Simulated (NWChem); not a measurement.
Species: C₄H₁₆Al₂N₂; SMILES of its parts [N](C)([AlH2])C.[N]([AlH2])(C)C

```xyz
24

Al     0.0107     1.3449    -0.0647
Al    -0.0107    -1.3449    -0.0647
N      0.0000     0.0000     1.4816
C      0.0076    -1.1500     2.3864
C     -0.0076     1.1500     2.3864
H      0.9058    -1.1459     3.0326
H     -0.8906    -1.1567     3.0323
H      0.0151    -2.1367     1.8846
H     -0.9058     1.1459     3.0326
H      0.8906     1.1567     3.0323
H     -0.0151     2.1367     1.8846
H      1.4081     2.1112    -0.0804
H     -1.3801     2.1235    -0.0871
N      0.0000     0.0000    -1.4731
C      1.2095    -0.0098    -2.3038
C     -1.2095     0.0098    -2.3038
H      1.2396    -0.9033    -2.9514
H      1.2534     0.8829    -2.9518
H      2.1099    -0.0169    -1.6739
H     -1.2396     0.9033    -2.9514
H     -1.2534    -0.8829    -2.9518
H     -2.1099     0.0169    -1.6739
H      1.3801    -2.1235    -0.0871
H     -1.4081    -2.1112    -0.0804
```
Atoms are numbered in this order, from 1.

Computed with NWChem. Pople sets run with spherical d functions. STO-3G and 3-21G are far too small for this property and stand as cheap habits. Structure relaxed at the PBE0/def2-SVP level. Not confirmed as a minimum by frequencies. B3LYP is NWChem's, with the RPA form of VWN correlation. Field at 589 nm.

```json
[
 {"level": "B3LYP/STO-3G", "isotropic polarisability (bohr³)": "54.8", "anisotropy (bohr³)": "10.3"},
 {"level": "B3LYP/6-31G*", "isotropic polarisability (bohr³)": "103.9", "anisotropy (bohr³)": "18.6"},
 {"level": "B3LYP/def2-SVP", "isotropic polarisability (bohr³)": "?", "anisotropy (bohr³)": "18.2"}
]
```

Question: Some entries are withheld; supply them.

Answer: 
- B3LYP/def2-SVP, isotropic polarisability (bohr³): 108.6
